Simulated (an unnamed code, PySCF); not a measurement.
Reaction R1 + R2 → P1, each structure at its B3LYP-D3(BJ)/def2-SVP stationary point, reached from a drawn start (curvature not checked).
R1, FH9O3Si4 (SMILES F[Si](O[SiH3])(O[SiH3])O[SiH3]) (charge 0, multiplicity 1):
| atom | x (Å) | y (Å) | z (Å) |
|---|---|---|---|
| F | 0.8727 | 0.4463 | -2.3614 |
| Si | 0.3231 | 0.1649 | -0.8744 |
| O | -0.5138 | 1.4739 | -0.3745 |
| Si | -0.3748 | 2.7842 | 0.6537 |
| O | -0.6473 | -1.1468 | -0.9200 |
| Si | -2.2657 | -1.5587 | -0.8538 |
| O | 1.5992 | -0.1045 | 0.1069 |
| Si | 2.3863 | -1.3552 | 0.8880 |
| H | -1.6129 | 3.5940 | 0.5159 |
| H | 0.8132 | 3.6033 | 0.2864 |
| H | -0.2354 | 2.3107 | 2.0594 |
| H | -3.0121 | -0.8948 | -1.9581 |
| H | -2.3575 | -3.0349 | -0.9934 |
| H | -2.8407 | -1.1402 | 0.4555 |
| H | 3.5508 | -0.7732 | 1.6037 |
| H | 2.8500 | -2.3686 | -0.0993 |
| H | 1.4651 | -2.0004 | 1.8650 |
P1, FH11O4Si4 (SMILES F[Si](O[SiH3])(O[SiH3])O[SiH3].O) (charge 0, multiplicity 1):
```xyz
20

F      0.4471    -0.5810    -2.1871
Si     0.1394    -0.0497    -0.6885
O      0.1247     1.5651    -0.7240
Si    -0.0853     2.9365     0.2234
O     -1.3072    -0.6919    -0.2456
Si    -2.5561    -1.5556    -0.9577
O      1.3195    -0.6562     0.2813
Si     2.7678    -1.4842     0.1093
H     -1.4580     2.9924     0.7854
H      0.0894     4.0781    -0.7184
H      0.9602     3.0254     1.2734
H     -2.0704    -2.8988    -1.3766
H     -3.6192    -1.6989     0.0709
H     -3.0808    -0.8188    -2.1391
H      3.3600    -1.5993     1.4675
H      3.6853    -0.7317    -0.7884
H      2.5146    -2.8397    -0.4510
O     -0.4397     0.7193     2.1404
H     -1.1391     0.1347     1.8108
H      0.3476     0.1545     2.1138
```
R2, H2O (SMILES O) (charge 0, multiplicity 1, Z-matrix in Å and degrees):
```
O
H 1 0.9667
H 1 0.9667 2 103.09
```

P less R. No zero-point or thermal terms. One arrangement of each flexible species, with no search for the lowest. No counterpoise correction.

Frozen-core correlation throughout.

The values were computed with the unnamed code with Gaussian orbitals; PySCF for the D3/D4 terms. Each number belongs to the level named beside it.

| level | reaction energy (kcal/mol) |
|---|---|
| HF/cc-pV(D+d)Z | -4.72 |
| BLYP/def2-TZVPP | -0.87 |
| BLYP-D3(BJ)/def2-TZVPP | -5.36 |
| r2SCAN/def2-TZVPP | -5.36 |
| B3LYP-D3(BJ)/def2-TZVPP | -5.44 |
| PBE0-D3(BJ)/def2-TZVPP | -5.39 |
| SCS-MP2/cc-pV(T+d)Z | -4.84 |
| CCSD/cc-pV(D+d)Z | … |
| CCSD(T)/cc-pV(D+d)Z | … |

Question: What belongs in the gaps?

Answer: 
- CCSD/cc-pV(D+d)Z, reaction energy (kcal/mol): -9.23
- CCSD(T)/cc-pV(D+d)Z, reaction energy (kcal/mol): -10.05
